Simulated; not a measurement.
Results at the PBE0-D4/def2-TZVP geometry: size of the dipole moment (B3LYP/def2-TZVPP) 0.98 D; HOMO energy (B3LYP/def2-TZVPP) -6.81 eV; LUMO energy (ωB97M-V/def2-TZVPP) 0.73 eV.

Which molecule gave them?
A. `BN=CC`
B. `FCO[SiH2]Br`
C. `OC(O)=CF`
D. `CC1CB1Br`

D. The others give `FCO[SiH2]Br`: 1.05, -8.31, 1.90; `BN=CC`: 2.72, -7.49, 1.73; `OC(O)=CF`: 1.36, -6.09, 2.44.

B3LYP here is the variant with VWN-RPA as its local correlation; programs differ in this.

Wall times of runs on species here: PBE0-D4/def2-TZVP vibrational analysis (3 runs), 64 s to 5.1 min each. They ran on 2 to 4 threads of various Arm Neoverse and Intel Xeon processors. Shared hosts; development build.
